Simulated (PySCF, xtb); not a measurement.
C5H7F, SMILES C#CC[C@@H](C)F. The values are those of a single conformer.

Harmonic wavenumbers (cm⁻¹) from xtb with GFN2-xTB at its own minimum, in rising order: 70, 141, 191, 294, 319, 349, 411, 590, 642, 685, 836, 900, 936, 981, 1070, 1088, 1146, 1191, 1273, 1310, 1322, 1400, 1429, 1474, 1485, 2298, 2889, 2959, 2970, 3047, 3050, 3052, 3400.

Problem. What does PBE-D3(BJ)/def2-SVP (PySCF) give at its own minimum? (An estimate is asked for; the answer gives what the named calculation found.)

Solution. 85, 145, 238, 323, 340, 362, 425, 640, 644, 655, 795, 856, 900, 947, 1039, 1073, 1131, 1203, 1275, 1313, 1326, 1359, 1372, 1405, 1420, 2169, 2952, 2969, 2983, 3016, 3078, 3086, 3409. Paired by order, the mean absolute difference is 31 cm⁻¹ and the zero-point energies are 64.6 and 64.2 kcal/mol.
